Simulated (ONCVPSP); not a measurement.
# At: ONCV pseudisation with PBE, scalar-relativistic reference atom.

- Element: At
- Generator: ONCVPSP 4.0.1
- Type: optimised norm-conserving Vanderbilt (ONCV)
- Functional: PBE
- Relativity: scalar-relativistic
- Frozen core: [Xe] 4f14
- Valence charge: 17
- Reference configuration: 5d10 6s1.75 6p5.25
- Partial waves: 6s: rc 1.65 bohr, ncon 4, nbas 9, qcut 4.6 1/bohr, 2 projectors, debl 2.2 Ha; 6p: rc 2.25 bohr, ncon 4, nbas 8, qcut 2.9 1/bohr, 2 projectors, debl 2.4 Ha; 5d: rc 1.55 bohr, ncon 4, nbas 8, qcut 10.3 1/bohr, 1 projector
- Local potential: polynomial inside 1.50 bohr (lpopt 1, dvloc0 1 Ha)
- Core correction: polynomial model core, fcfact 0.65

All-electron outer shells of the reference configuration (PBE, scalar-relativistic, ld1.x):

```
shell  level (eV)  outermost node (bohr)  outermost maximum (bohr)
   5s     -186.95                   0.43                      0.74
   5p     -117.25                   0.46                      0.82
   5d      -40.02                   0.49                      0.97
   6s      -19.61                   0.93                      1.70
   6p       -6.83                   1.07                      2.16
```

**Question.** Is a potential produced?

**Answer.** No. ONCVPSP 4.0.1 stopped with "ERROR pspot: first pseudo wave function has node, program will stop": the optimised pseudo-wave of the first projector has a node, so the radial equation cannot be inverted for a potential. It happened in the s channel.

Time and hardware: the ONCVPSP run behind this lasted 0.38 s of wall time on one thread (processor not recorded).
